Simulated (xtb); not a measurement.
Intended: C$_{4}$H$_{12}$NSi, charge +1, singlet, at a GFN2-xTB geometry (a state made from the parent by changing its charge), GFN2-xTB with ALPB(water) in xtb 6.7.1.

Input for xtb:
```
$ xtb mol.xyz --gfn 2 --chrg 1 --uhf 0 --alpb water --json

# file mol.xyz
18

C    -1.85054002   -1.49694843    0.53962440
C    -1.36655160   -0.60559886   -0.59525457
N    -0.09604939    0.06539479   -0.26268626
Si   -0.10197522    1.58472816    0.44095017
C     1,07553942   -0.76566809   -0.54633143
C     2.38772143   -0.15034967   -0.10530677
H    -2.02082288   -0.91317112    1.44114347
H    -1.13470117   -2.28218778    0.76423659
H    -2.78623798   -1.96820520    0.25328311
H    -2.12844439    0.14431490   -0.81826992
H    -1.20561781   -1.19962182   -1.49655754
H    -1.42609854    2.16591842    0.54986807
H     1.10945133    2.23061876    0.89360623
H     0.93704022   -1.72898566   -0.04857817
H     1.09968035   -0.94815587   -1.62538904
H     3.19866196   -0.83037726   -0.35411053
H     2.57454828    0.78962528   -0.62161793
H     2.40552400    0.00766015    0.97149718
```

The log (banner, timings and long lists left out):

```
   ID    Z sym.   atoms
    1    6 C      1, 2, 5, 6
    2    7 N      3
    3   14 Si     4
    4    1 H      7-18

           -------------------------------------------------
          |                Calculation Setup                |
           -------------------------------------------------

           -------------------------------------------------
          |                 G F N 2 - x T B                 |
           -------------------------------------------------

      * Solvation model:               ALPB
        Solvent                        water
        Parameter file                 internal GFN2-xTB/ALPB
        Dielectric constant                8.0200E+01
        Reference state                gsolv [1 M gas/solution]
        Free energy shift                  1.0808E-03 Eh       6.7819E-01 kcal/mol
        Temperature                        2.9815E+02 K
        Density                            1.0000E+00 kg/L
        Solvent mass                       1.8000E+01 g/mol
        Interaction kernel             P16
        Born radius scaling (c1)           1.4744E+00
        Born radii integrator          GBOBC
        Born offset                        0.0000E+00 a0       0.0000E+00 AA
        H-bond correction              true
        Ion screening                  false
        Surface tension                    1.0000E-05 Eh       1.5569E+01 dyn/cm
        Grid points                               230 per atom

          ...................................................
          :                      SETUP                      :
          :.................................................:
          :  # basis functions                  42          :
          :  # atomic orbitals                  41          :
          :  # shells                           25          :
          :  # electrons                        36          :
          :  max. iterations                   250          :
          :  Hamiltonian                  GFN2-xTB          :
          :  restarted?                      false          :
          :  GBSA solvation                   true          :
          :  PC potential                    false          :
          :  electronic temp.          300.0000000     K    :
          :  accuracy                    1.0000000          :
          :  -> integral cutoff          0.2500000E+02      :
          :  -> integral neglect         0.1000000E-07      :
[...]
         :: total energy             -19.014960619582 Eh    ::
[...]

Wiberg/Mayer (AO) data.
largest (>0.10) Wiberg bond orders for each atom

 ---------------------------------------------------------------------------
     #   Z sym  total        # sym  WBO       # sym  WBO       # sym  WBO
 ---------------------------------------------------------------------------
     1   6 C    3.989 --     2 C    1.014     7 H    0.983     8 H    0.982
                             9 H    0.978
     2   6 C    3.955 --     1 C    1.014     3 N    0.964    10 H    0.964
                            11 H    0.963
     3   7 N    3.562 --     4 Si   1.447     5 C    1.017     2 C    0.964
     4  14 Si   3.412 --     3 N    1.447    12 H    0.884    13 H    0.882
     5   6 C    3.962 --     3 N    1.017     6 C    1.007    15 H    0.953
                            14 H    0.953
     6   6 C    3.988 --     5 C    1.007    16 H    0.981    18 H    0.975
                            17 H    0.975
     7   1 H    0.996 --     1 C    0.983
     8   1 H    0.996 --     1 C    0.982
     9   1 H    0.995 --     1 C    0.978
    10   1 H    0.993 --     2 C    0.964
    11   1 H    0.992 --     2 C    0.963
    12   1 H    0.995 --     4 Si   0.884
    13   1 H    0.992 --     4 Si   0.882
    14   1 H    0.993 --     5 C    0.953
    15   1 H    0.994 --     5 C    0.953
    16   1 H    0.995 --     6 C    0.981
    17   1 H    0.995 --     6 C    0.975
    18   1 H    0.995 --     6 C    0.975
 ---------------------------------------------------------------------------

Topologies differ in total number of bonds
Writing topology from bond orders to xtbtopo.mol

molecular dipole:
                 x           y           z       tot (Debye)
 q only:       -0.138       1.613       0.352
   full:       -0.110       1.801       0.424       4.711
molecular quadrupole (traceless):
                xx          xy          yy          xz          yz          zz
 q only:       -0.023       0.248       5.794       0.125       4.202      -5.771
  q+dip:       -0.475      -0.473       6.931       0.312       5.404      -6.456
   full:       -1.527      -0.092       6.800      -0.118       4.358      -5.273

           -------------------------------------------------
          | TOTAL ENERGY              -19.014960619582 Eh   |
          | GRADIENT NORM               0.069589846149 Eh/α |
          | HOMO-LUMO GAP               3.018968713412 eV   |
           -------------------------------------------------

normal termination of xtb
```

Why isn't this the intended calculation, and what should change?

A coordinate of atom 5 has a decimal comma. The run ends without an error, but with the wrong result: -19.01496 Eh against -19.01914 Eh for the correct input (2.62 kcal/mol). Signs: gap 3.02 eV in place of 3.07 eV; gradient norm 0.070 Eh/bohr in place of 0.005 Eh/bohr. Mend: use a decimal point.
```diff
-C     1,07553942   -0.76566809   -0.54633143
+C      1.07553942    -0.76566809    -0.54633143
```
